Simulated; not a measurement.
`B[SiH2]OC` + `FC1(F)CC1` → `B[SiH](F)OC` + `FC1CC1`  (formal exchange of groups at the Si–H bond)

Gas-phase electronic energies from the program, PBE0-D4/def2-TZVP geometries. CBS: MP2 limit from def2 TZ/QZ plus the TZ coupled-cluster correction, frozen cores. DFT in def2-TZVPP. Each species was taken in one conformer, which may not be the lowest.

`B[SiH2]OC`:

```xyz
11

B     0.882    1.735    1.416
Si   -0.118    0.736    0.003
O     0.205   -0.879    0.071
C    -0.381   -1.798   -0.819
H     1.620    1.212    2.196
H     0.743    2.922    1.491
H    -1.590    0.969    0.159
H     0.241    1.273   -1.349
H    -1.475   -1.793   -0.741
H    -0.107   -1.580   -1.859
H    -0.021   -2.797   -0.569
```

`FC1(F)CC1`:

Cartesian coordinates in Å:
```
F -1.512 0.581 1.011
C -0.390 0.626 0.273
F -0.039 1.907 0.076
C -0.192 -0.353 -0.803
C 0.653 -0.387 0.480
H -0.944 -1.122 -0.926
H 0.290 -0.010 -1.709
H 1.684 -0.066 0.408
H 0.450 -1.177 1.191
```

`B[SiH](F)OC`:

```xyz
11

B     1.992   -1.241   -0.196
Si    0.581    0.129   -0.612
F     0.131   -0.015   -2.147
O    -0.646   -0.225    0.401
C    -1.732    0.619    0.716
H     3.024   -0.961    0.339
H     1.800   -2.390   -0.464
H     0.926    1.570   -0.460
H    -2.068    0.391    1.729
H    -2.561    0.447    0.024
H    -1.448    1.677    0.670
```

`FC1CC1`:

Cartesian coordinates in Å:
```
F 0.991 -1.470 -0.721
C -0.017 -0.556 -0.606
C 0.340 0.803 -0.134
C -0.421 -0.149 0.761
H -0.762 -0.690 -1.382
H 1.382 0.970 0.108
H -0.175 1.653 -0.564
H 0.132 -0.594 1.578
H -1.470 0.033 0.958
```

CCSD(T)/CBS gives -212.0 kJ/mol.

(1) Another level gave -199.1 kJ/mol. Which?
A. BLYP/def2-TZVPP
B. B2PLYP/def2-TZVPP
C. revPBE/def2-TZVPP
D. LDA (SPW92)/def2-TZVPP

Largest T1 diagnostic among the species: 0.012.

Results:

(1) A. BLYP -199.1, B2PLYP -208.8, revPBE -189.6, LDA (SPW92) -181.0 kJ/mol.

From r2SCAN to r2SCAN0 (25 % exact exchange), in def2-TZVPP and without D4, ΔE moves by −3.6 kJ/mol. Leaving LDA and LC-ωPBE aside and taking each functional with its dispersion term where it has one, the values, not all of them listed here, spread over 20.1 kJ/mol, from BHLYP-D4 to revPBE-D4. LDA lies +7.8 kJ/mol from PBE without D4. At CCSD(T), def2-SVP lies +35.6 kJ/mol from the extrapolated value and def2-TZVPP +6.1 kJ/mol.

CCSD(T)/CBS has its own doubt, a few kJ/mol and more with outer-core shells, so smaller differences from it don't rank the levels.

Wall-clock times of runs on species here (9 to 11 atoms): revPBE-D4/def2-TZVPP single point (4 runs), 1.6 to 2.4 s each; PBE-D4/def2-TZVPP single point (4 runs), 1.9 to 2.8 s each; BHLYP-D4/def2-TZVPP single point (4 runs), 2.2 to 3.2 s each; CCSD(T)/def2-SVP single point (4 runs), 1.7 to 5.5 s each; PBE0-D4/def2-TZVP relaxation (4 runs), 18 to 49 s each; PBE0-D4/def2-TZVP vibrational analysis (4 runs), 61 s to 2.3 min each. They ran on 2 to 4 threads of Arm Neoverse V2 (where recorded). Some hosts were shared, and the program was a development build.
